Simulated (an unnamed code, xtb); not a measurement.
C3H8O4Si: which of two isomers lies lower

We compare I, `CO[Si]1(O)OCCO1`, a singlet, with II, `C[C@H](C=O)O[SiH](O)O`, a singlet. Both are isolated molecules in the gas phase, relaxed with B3LYP-D3(BJ)/def2-SVP, each in the lowest conformer that the search found.

I (Å):

```xyz
16

C     0.7860    2.1586   -0.4506
C    -2.3227   -0.1663   -1.4666
C    -2.5595   -0.3185    0.0520
O     1.0751    0.7794   -0.3309
O     0.7439   -1.8071   -0.0322
O    -0.9786   -0.5572   -1.7229
O    -1.3186   -0.0472    0.6943
Si   -0.0573   -0.4114   -0.3407
H    -0.0367    2.4587    0.2216
H     0.5059    2.4186   -1.4869
H     1.6868    2.7308   -0.1810
H     1.6559   -1.7120    0.2657
H    -3.0109   -0.7973   -2.0514
H    -2.4713    0.8840   -1.7810
H    -3.3276    0.3815    0.4174
H    -2.8883   -1.3463    0.2937
```

II (Å):

```xyz
16

C     1.2059   -1.6024   -0.1680
C    -0.0209   -0.7177    0.0572
C     0.2858    0.7271   -0.3026
O     0.0228    1.6826    0.3879
O    -0.4680   -0.8608    1.3683
O    -2.3509   -1.2675    3.2713
O    -1.6007    1.2324    2.6878
Si   -1.8783   -0.2649    2.0532
H     0.9372   -2.6495    0.0276
H     2.0078   -1.3156    0.5291
H     1.5793   -1.5202   -1.2002
H    -0.8055   -1.0199   -0.6757
H     0.7733    0.8633   -1.3021
H    -2.9216   -0.3121    1.0034
H    -1.9829   -1.0704    4.1414
H    -0.9821    1.7330    2.1292
```

Problem. Which of the two would you expect CCSD(T)/def2-SVP + ΔMP2/def2-TZVPP electronic energies to favour?

Solution. Structure I; the calculation gives E(II) − E(I) = +86.1 kJ/mol.

Level by level:

```csv
level,geometry,E(II) − E(I) (kJ/mol),departure from the last row (kJ/mol),"job, with rough time for the two"
GFN2-xTB,GFN2-xTB,+115.4,+29.2,optimisation
HF/STO-3G,GFN2-xTB,+231.4,+145.3,"single point, 0.48 s"
r2SCAN-D4/def2-SVP,GFN2-xTB,+75.2,−11.0,"single point, 5 s"
B3LYP-D3(BJ)/def2-SVP,B3LYP-D3(BJ)/def2-SVP,+66.2,−19.9,"optimisation, 1.8 min"
HF/def2-SVP,B3LYP-D3(BJ)/def2-SVP,+77.4,−8.7,part of the CCSD(T) run
MP2/def2-SVP,B3LYP-D3(BJ)/def2-SVP,+59.6,−26.5,part of the CCSD(T) run
CCSD(T)/def2-SVP,B3LYP-D3(BJ)/def2-SVP,+59.2,−26.9,single point
CCSD(T)/def2-SVP + ΔMP2/def2-TZVPP,B3LYP-D3(BJ)/def2-SVP,+86.1,,"single point, 2.7 min"
```

As drawn, II has 1 C–C, 1 C=O, 1 Si–H, 1 O–H in place of 2 C–O, 1 O–Si, 2 C–H. Structure I has a 5-membered ring, II no ring.

None of the levels shown reverses the order. The largest departure from CCSD(T)/def2-SVP + ΔMP2/def2-TZVPP is that of HF/STO-3G, 145.3 kJ/mol. The last row adds to CCSD(T) the change of the MP2 difference between the two basis sets, here +26.9 kJ/mol, a large step that makes the value less sure.

With thermal terms from frequencies at re-optimised GFN2-xTB minima (ideal gas, soft modes damped towards free rotors, one conformer each, 298.15 K, 1 atm): on the last row, ΔE + ΔZPE = +71.9, ΔH = +73.7, ΔG = +71.9 kJ/mol.

The correlated steps freeze 12 core orbitals. Mirror images aren't counted in ΔG. Programs: unnamed code, xtb 6.7.1; the last row on 4 threads of Arm Neoverse V1 on a shared host.

Wall times with 16 atoms in the input: unnamed code (10 runs), 0.24 to 71 s each. They ran on 4 threads of Arm Neoverse V1. The times give a sense of scale. The machines were shared with other jobs. The unnamed code was a development build.
